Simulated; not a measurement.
Question: These are the eigenvalues of the occupied orbitals of an atom or ion with whole-number occupations (Ry). Method: Dirac Kohn-Sham, BLYP, spin-unpolarised, spherical densities, finite nucleus; Fermi nuclear charge, rms radius of each element as measured or else 0.836 A^(1/3) + 0.57 fm; computed with a radial shooting solver on a logarithmic mesh with Libxc functionals.

orbital  eigenvalue
1s1/2     -10678.36
2s1/2     -2436.678
2p1/2     -2378.621
2p3/2     -1965.983
3s1/2     -935.8252
3p1/2     -912.3761
3p3/2     -804.4733
3d3/2     -772.6863

Which element is it, and in what charge state? The configuration may be excited. Open shells, if any, fill j = l - 1/2 first.

Answer: Z = 99, einsteinium, charge +78: Es78+ in [Ar] 3d3. The list shows which subshells hold electrons but not how many an open one holds; the 1s level, -5339.2 hartree, gives Z - s = 103.3 by -(Z - s)^2/2, which with screening and relativity narrows Z to a few neighbours, and the depths of the outer levels then fix element, charge and occupations together.

Time and hardware: the run behind this took 0.06 s of wall time on one thread (processor not recorded).
